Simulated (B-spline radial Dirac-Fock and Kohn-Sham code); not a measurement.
## X-ray scattering factor of Pu⁸²⁺

System: plutonium as Pu⁸²⁺, configuration 1s2 2s2 2p6 3s2.

The run's input, task.json:

```json
{"items": [{
  "Z": 94,
  "q": 82,
  "cfg": [[1, 0, 2], [2, 0, 2], [2, 1, 6], [3, 0, 2]],
  "A": 244,
  "rrms": 5.8948,
  "do": ["scatter"],
  "s": [0.0, 0.07, 0.09, 0.11, 0.13, 0.17, 0.21, 0.26, 0.32, 0.4, 0.5, 0.62, 0.77, 0.95, 1.18, 1.47, 1.83, 2.27, 2.82, 3.5, 4.35, 5.41, 6.72],
  "pz": [0, 0.1, 0.2, 0.3, 0.4, 0.5, 0.6, 0.8, 1.0, 1.2, 1.4, 1.6, 1.8, 2.0, 2.5, 3.0, 4.0, 5.0, 7.0, 10.0, 15.0, 20.0, 30.0, 40.0, 60.0, 100.0],
  "hv_scatter": [1000, 2000, 8047.8, 10000, 20000, 30000, 50000, 1000000]
}]}
```

Launch: `python xray_run.py task.json out`

The computed values come from a radial B-spline solver: relativistic Hartree-Fock (Dirac-Fock) wave functions, averaged over the configuration. f₀ is the Fourier transform of the spherical electron density, S the Waller-Hartree incoherent function, and s = sin θ/λ.

| s (Å⁻¹) | f₀ | S |
| --- | --- | --- |
| 0 | 12.000 | 0.000 |
| 0.07 | 11.998 | 0.004 |
| 0.09 | 11.996 | 0.007 |
| 0.11 | 11.994 | 0.010 |
| 0.13 | 11.992 | 0.014 |
| 0.17 | 11.986 | 0.023 |
| 0.21 | 11.978 | 0.035 |
| 0.26 | 11.967 | 0.054 |
| 0.32 | 11.950 | 0.082 |
| 0.4 | 11.922 | 0.127 |
| 0.5 | 11.879 | 0.196 |
| 0.62 | 11.814 | 0.298 |
| 0.77 | 11.717 | 0.449 |
| 0.95 | 11.574 | 0.663 |
| 1.18 | 11.357 | 0.974 |
| 1.47 | 11.035 | 1.406 |
| 1.83 | 10.577 | 1.963 |
| 2.27 | 9.961 | 2.620 |
| 2.82 | 9.163 | 3.357 |
| 3.5 | 8.209 | 4.147 |
| 4.35 | 7.144 | 5.034 |
| 5.41 | 6.027 | 6.057 |
| 6.72 | 4.886 | 7.168 |

f₀ starts at the number of electrons, 12, and has fallen to half at s ≈ 5.44 Å⁻¹. The sum of ⟨r²⟩ over the electrons is 0.06662 bohr².
